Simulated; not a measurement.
A set of 12 reactions (substitution), with CCSD(T)/CBS values in kJ/mol:

| reaction | ΔE |
| --- | --- |
| `N[Si](O)(O)C=O` + `CCS` → `CCSC=O` + `N[SiH](O)O` | -34.9 |
| `SC1O[SiH2]1` + HCl → `ClC1O[SiH2]1` + H₂S | 18.9 |
| `C/N=[CH]\[GeH3]` + H–F → `C/N=C\F` + GeH₄ | 19.3 |
| `O=CCC=O` + `O=C(S)[SeH]` → `O=C[Se]C(=O)S` + `CC=O` | -11.7 |
| `CN(C)BN` + `[OH][Zn][O][SiH3]` → `C[O][Zn][O][SiH3]` + `CNBN` | 45.0 |
| `C=CB(F)F` + `CCNC(C)(C)C` → `C=CN(CC)C(C)(C)C` + `FBF` | 48.9 |
| `CCO[SiH](C)F` + `[CH3][Al]([SH])[Cl]` → `C[S][Al]([CH3])[Cl]` + `CO[SiH](C)F` | 29.4 |
| `C=CCC[SiH3]` + `C#CCO` → `C#CCOC=C` + `CC[SiH3]` | 20.0 |
| `CC(=O)C(C)C(C)=O` + `[SH][Ti]([Cl])([Cl])[Cl]` → `C[S][Ti]([Cl])([Cl])[Cl]` + `CC(=O)CC(C)=O` | 6.9 |
| `CC[C@@H](C)[C@H](C)CC` + `C[NH][Al]([Cl])[Cl]` → `CC[N](C)[Al]([Cl])[Cl]` + `CCC(C)CC` | 25.3 |
| `CC[SiH]([SiH3])Cl` + `C=N` → `C=NCC` + `[SiH3][SiH2]Cl` | 48.3 |
| `C[CH2][Ge][CH2]C` + HI → `CCI` + `C[CH2][GeH]` | 21.9 |

Gas-phase electronic energies from the program, PBE0-D4/def2-TZVP geometries. CCSD(T)/CBS is the MP2 limit (def2-TZVPP, def2-QZVPP) plus CCSD(T) − MP2 in def2-TZVPP, frozen cores. This one scheme is used for every species. Double bonds are as drawn, so ΔE can hold a change between cis and trans. Functionals use def2-TZVPP. B3LYP here is the variant with VWN-RPA as its local correlation; programs differ in this. Elements past krypton have def2 core potentials. For Ge, I, Se, Ti outer-core shells are correlated without core-valence functions, which leaves a few kJ/mol of doubt a bond. Scalar relativity is left out up to krypton. One conformer a species, not always the lowest.

**Question.** Give the mean, mean absolute and largest difference (level minus CCSD(T)/CBS, kJ/mol) for: PBE-D4, B3LYP-D4, ωB97M-V, B2PLYP, PBE, B3LYP, HF/def2-TZVPP, MP2/def2-TZVPP, SCS-MP2/def2-TZVPP, CCSD/def2-TZVPP, HF/def2-QZVPP, MP2/def2-QZVPP, HF/CBS(def2), CCSD/CBS(def2). (Best estimate.)

**Answer.** The calculation gave: 
```csv
level,mean,mean absolute,largest
PBE-D4,-8.0,8.0,-18.1
B3LYP-D4,-6.2,6.2,-19.0
ωB97M-V,-1.8,3.6,-19.3
B2PLYP,-5.6,6.0,-19.2
PBE,-9.1,9.2,-24.1
B3LYP,-7.9,9.6,-28.6
HF/def2-TZVPP,-2.8,14.3,-35.6
MP2/def2-TZVPP,-0.7,3.4,-11.6
SCS-MP2/def2-TZVPP,-1.7,1.9,-7.0
CCSD/def2-TZVPP,1.0,4.1,-9.3
HF/def2-QZVPP,-3.0,14.4,-36.0
MP2/def2-QZVPP,-0.6,3.7,-10.9
HF/CBS(def2),-3.0,14.4,-36.0
CCSD/CBS(def2),1.3,2.5,6.5
```

The largest T1 diagnostic in the set is 0.026, for `[SH][Ti]([Cl])([Cl])[Cl]` (customary mark 0.02).

CCSD(T)/CBS is a level of theory with its own doubt, and the functionals carry their triple-zeta basis error, so these figures describe this set and don't rank the functionals.

Wall times of runs on species here (2 to 26 atoms): PBE-D4/def2-TZVPP single point (48 runs), 0.2 to 15 s each on 2 to 8 threads, plus one NVIDIA H100 GPU for 10 of the runs; B97M-V/def2-TZVPP single point (41 runs), 0.45 to 20 s each on 2 to 8 threads, plus one NVIDIA H100 GPU for 5 of the runs; MP2/def2-QZVPP single point (36 runs), 4.4 to 47 s each on 2 to 8 threads, plus one NVIDIA H100 GPU for 9 of the runs; PBE0-D4/def2-TZVP vibrational analysis (38 runs), 1.2 s to 5.7 min each on 2 to 8 threads, plus one NVIDIA H100 GPU for 2 of the runs. They ran on various AMD EPYC, Arm Neoverse and Intel Xeon processors (where recorded). Some hosts and some GPUs were shared, so the times are rough. The program was a development build.
